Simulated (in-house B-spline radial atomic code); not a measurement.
Atomic self-consistent-field run: Pu⁺. Level of theory: scalar-relativistic (X2C) Hartree-Fock, spin-polarised, averaged over the determinants with the given up and down occupations, Fermi nucleus of rms radius 5.8948 fm; calculated with a B-spline radial code for spherical atoms.

Command:
```bash
python run_scf.py task.json out
```
Settings (nuclear radius in fm, mass in u):
```
Z                94
configuration    [Rn] 5f6 7s1
hamiltonian      x2c
method           hf
spin_polarised   True
nucleus          fermi
rms_radius       5.8948
atomic_mass      244.0642
speed_of_light   137.035999084
```

Output (hartree, bohr):
```
 radial grid: 80 intervals, B-splines of order 8, outer radius 60 bohr

 iter        energy (Eh)    residual
    1      -29558.715951    1.58e+00
    2      -29567.124545    4.18e-01
    3      -29571.653697    1.32e-01
    4      -29572.115846    4.81e-02
    5      -29572.186965    1.52e-02
    6      -29572.195895    5.43e-03
    7      -29572.196941    2.93e-03
    8      -29572.197259    1.19e-03
    9      -29572.197316    1.74e-04
   10      -29572.197318    2.36e-05
   11      -29572.197318    4.06e-06
   12      -29572.197318    2.76e-07

 total energy                    -29572.19732
 kinetic                           36634.4436
 electron-nucleus                 -76740.8789
 electron-electron                 10534.2380

 orbital      occ     eigenvalue          <r>       <r^2>       <1/r>       r_max
 1s up      1.000     -4503.3863    0.0122633 0.000218302     148.232    0.006728
 1s down    1.000     -4503.3853    0.0122633 0.000218302     148.232    0.006728
 2s up      1.000      -855.5622    0.0544028  0.00358263     35.5886     0.04646
 2s down    1.000      -855.5617    0.0544026  0.00358259     35.5887     0.04646
 2p up      3.000      -711.9619    0.0511194  0.00322303     25.5062     0.03925
 2p down    3.000      -711.9623     0.051119  0.00322296     25.5063     0.03925
 3s up      1.000      -220.8587     0.142289   0.0233413     12.5109      0.1324
 3s down    1.000      -220.8177     0.142279   0.0233378     12.5122      0.1324
 3p up      3.000      -180.5517     0.146489   0.0250362      9.8933      0.1349
 3p down    3.000      -180.5049     0.146474   0.0250312     9.89447      0.1349
 3d up      5.000      -143.8058     0.134667   0.0212125     8.89496      0.1109
 3d down    5.000      -143.7555     0.134639   0.0212034     8.89661      0.1109
 4s up      1.000       -58.8041     0.308912    0.107817     5.23178       0.295
 4s down    1.000       -58.7786     0.308957    0.107841     5.22992       0.295
 4p up      3.000       -45.3824     0.331429    0.124895     4.34065      0.3143
 4p down    3.000       -45.3609     0.331433    0.124882     4.33971      0.3143
 4d up      5.000       -31.3023     0.345115    0.137098     3.85148      0.3187
 4d down    5.000       -31.2776     0.345027    0.136984      3.8512      0.3187
 5s up      1.000       -13.8823     0.646165    0.466424       2.259      0.6126
 5s down    1.000       -13.7338     0.643105    0.461844     2.27282      0.6112
 5p up      3.000        -9.6059     0.723595    0.587489     1.89015      0.6768
 5p down    3.000        -9.3961     0.718416    0.578796     1.90617      0.6743
 4f up      7.000       -16.8628     0.339962    0.134862     3.48461      0.2761
 4f down    7.000       -16.7973      0.34017    0.134946     3.48154      0.2764
 5d up      5.000        -4.8355     0.853139    0.827475     1.54986      0.7667
 5d down    5.000        -4.4970     0.843246    0.807571     1.56958      0.7614
 6s up      1.000        -2.4772      1.43652      2.3092    0.937867        1.31
 6s down    1.000        -2.2671      1.46411     2.40058    0.912951        1.32
 6p up      3.000        -1.3311      1.75555     3.47834     0.74048       1.551
 6p down    3.000        -1.1722      1.80084     3.65422    0.713242       1.575
 5f up      6.000        -0.5617      1.34375     2.22931    0.993097       0.992
 7s up      1.000        -0.3967      3.98701     17.7749     0.31113       3.494

 Slater integrals (Eh)
   F0(5f up,5f up)               0.682499
   F2(5f up,5f up)               0.335228
   F4(5f up,5f up)               0.216980
   F6(5f up,5f up)               0.158559
   F0(5f up,7s up)               0.284486
   G3(5f up,7s up)               0.016399
   F0(7s up,7s up)               0.226117
```


One-electron X2C: radii and densities carry no picture-change correction, so inner-shell <1/r> comes out high (for 1s by about 2 % at Z = 33, 5 % at 54, 10 % at 75, 30 % at 118) and <r> low.

Time and hardware: a run of the calculation behind this took 0.49 s (wall time) on one thread (processor not recorded).
